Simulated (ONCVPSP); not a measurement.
## Br (Z = 35): ONCV pseudisation with PBE, fully relativistic reference atom.

ONCVPSP 4.0.1 was run on this input:

```
# ATOM AND REFERENCE CONFIGURATION
# atsym  z   nc   nv     iexc    psfile
  Br 35.00    5    3        4      upf
#
#   n    l    f
    1    0    2.00
    2    0    2.00
    2    1    6.00
    3    0    2.00
    3    1    6.00
    3    2   10.00
    4    0    2.00
    4    1    2.00
#
# PSEUDOPOTENTIAL AND OPTIMIZATION
# lmax
    2
#
#   l,   rc,      ep,       ncon, nbas, qcut
    0    0.65    0.00    4    6    9.70
    1    1.70    0.00    4    7    4.30
    2    0.55    0.00    4    8   16.30
#
# LOCAL POTENTIAL
# lloc, lpopt,  rc(5),   dvloc0
    4    5    0.50    0.00
#
# VANDERBILT-KLEINMAN-BYLANDER PROJECTORs
# l, nproj, debl
    0    2    3.70
    1    2    1.40
    2    3    0.30
#
# MODEL CORE CHARGE
# icmod, fcfact, rcfact
    1    0.25    0.00
#
# LOG DERIVATIVE ANALYSIS
# epsh1, epsh2, depsh
   -5.00    5.00    0.04
#
# OUTPUT GRID
# rlmax, drl
    6.00    0.01
#
# TEST CONFIGURATIONS
# ncnf
    4
# nvcnf
#   n    l    f
    3
    3    2   10.00
    4    0    2.00
    4    1    5.00
#
    3
    3    2   10.00
    4    0    2.00
    4    1    4.00
#
    3
    3    2   10.00
    4    0    2.00
    4    1    3.00
#
    3
    3    2   10.00
    4    0    1.00
    4    1    5.00
#
```

Command:

```bash
oncvpspr.x < Br.dat > Br.out
```

Resulting log (shortened: citation, most of the input echo, consistency checks and plot data are left out):

```
ONCVPSP  (Optimized Norm-Conservinng Vanderbilt PSeudopotential)
relativistic version 4.0.1

test_data: must have ncon+3 <= nbas <= ncon+5, l=   0
 for nproj=2
ERROR: test_data found   1 ERROR; stopping
```

The run stopped because the input breaks a rule of the program on the basis size: nbas must lie between ncon + 3 and ncon + 5.

The run took about 0.01 s on one core of a shared server CPU.
